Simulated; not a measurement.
The gradient vanishes at this geometry of BH2.

```xyz
3

B      0.0000     0.0000    -0.3370
H      1.0744     0.0000     0.1685
H     -1.0744     0.0000     0.1685
```
Charge 0, spin multiplicity 2.

Question: Is this stationary point a minimum or a saddle point for B3LYP (VWN5)-D3(BJ)/def2-TZVP, unrestricted? Give the evidence from the Hessian.

Answer: Minimum. Vibrational wavenumbers (cm⁻¹): 985, 2587, 2756. The finite-difference Hessian keeps the D3 coordination weights fixed. At this point <S²> = 0.75.
